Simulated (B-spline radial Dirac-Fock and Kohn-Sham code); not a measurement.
Scattering functions of U¹⁶⁺

System: uranium as U¹⁶⁺, configuration [Xe] 4f14 5d8.

The run's input, task.json:

```json
{"items": [{
  "Z": 92,
  "q": 16,
  "cfg": [[1, 0, 2], [2, 0, 2], [2, 1, 6], [3, 0, 2], [3, 1, 6], [3, 2, 10], [4, 0, 2], [4, 1, 6], [4, 2, 10], [4, 3, 14], [5, 0, 2], [5, 1, 6], [5, 2, 8]],
  "A": 238,
  "rrms": 5.8571,
  "do": ["scatter"],
  "s": [0.0, 0.05, 0.1, 0.15, 0.2, 0.25, 0.3, 0.35, 0.4, 0.45, 0.5, 0.6, 0.7, 0.8, 0.9, 1.0, 1.1, 1.2, 1.4, 1.6, 1.8, 2.0, 2.5, 3.0, 3.5, 4.0, 5.0, 6.0],
  "pz": [0, 0.1, 0.2, 0.3, 0.4, 0.5, 0.6, 0.8, 1.0, 1.2, 1.4, 1.6, 1.8, 2.0, 2.5, 3.0, 4.0, 5.0, 7.0, 10.0, 15.0, 20.0, 30.0, 40.0, 60.0, 100.0],
  "hv_scatter": [2000, 5000, 8047.8, 10000, 30000, 50000, 200000, 500000]
}]}
```

Launch: `python xray_run.py task.json out`

Calculated with a radial finite-basis atomic code, using Dirac-Fock densities. f₀ is the Fourier transform of the spherical electron density, S the Waller-Hartree incoherent function, and s = sin θ/λ. The electron scattering factor follows from the Mott-Bethe formula f_e = 0.023934 Å⁻¹·(Z − f₀)/s².

| s (Å⁻¹) | f₀ | S | f_e (Å) |
| --- | --- | --- | --- |
| 0 | 76.000 | 0.000 | – |
| 0.05 | 75.714 | 0.241 | 155.918 |
| 0.1 | 74.869 | 0.940 | 41.002 |
| 0.15 | 73.504 | 2.034 | 19.675 |
| 0.2 | 71.682 | 3.432 | 12.157 |
| 0.25 | 69.480 | 5.034 | 8.624 |
| 0.3 | 66.987 | 6.749 | 6.652 |
| 0.35 | 64.295 | 8.507 | 5.413 |
| 0.4 | 61.492 | 10.262 | 4.564 |
| 0.45 | 58.658 | 11.988 | 3.941 |
| 0.5 | 55.862 | 13.678 | 3.460 |
| 0.6 | 50.577 | 16.954 | 2.754 |
| 0.7 | 45.889 | 20.102 | 2.252 |
| 0.8 | 41.851 | 23.097 | 1.875 |
| 0.9 | 38.394 | 25.887 | 1.584 |
| 1 | 35.400 | 28.431 | 1.355 |
| 1.1 | 32.752 | 30.723 | 1.172 |
| 1.2 | 30.362 | 32.787 | 1.024 |
| 1.4 | 26.167 | 36.398 | 0.804 |
| 1.6 | 22.664 | 39.566 | 0.648 |
| 1.8 | 19.848 | 42.452 | 0.533 |
| 2 | 17.686 | 45.123 | 0.445 |
| 2.5 | 14.340 | 50.958 | 0.297 |
| 3 | 12.297 | 55.525 | 0.212 |
| 3.5 | 10.489 | 58.904 | 0.159 |
| 4 | 8.811 | 61.430 | 0.124 |
| 5 | 6.370 | 65.035 | 0.082 |
| 6 | 5.134 | 67.540 | 0.058 |

f₀ starts at the number of electrons, 76, and has fallen to half at s ≈ 0.91 Å⁻¹. The sum of ⟨r²⟩ over the electrons is 15.60 bohr². For an ion f_e diverges as s goes to zero, because of the net charge.
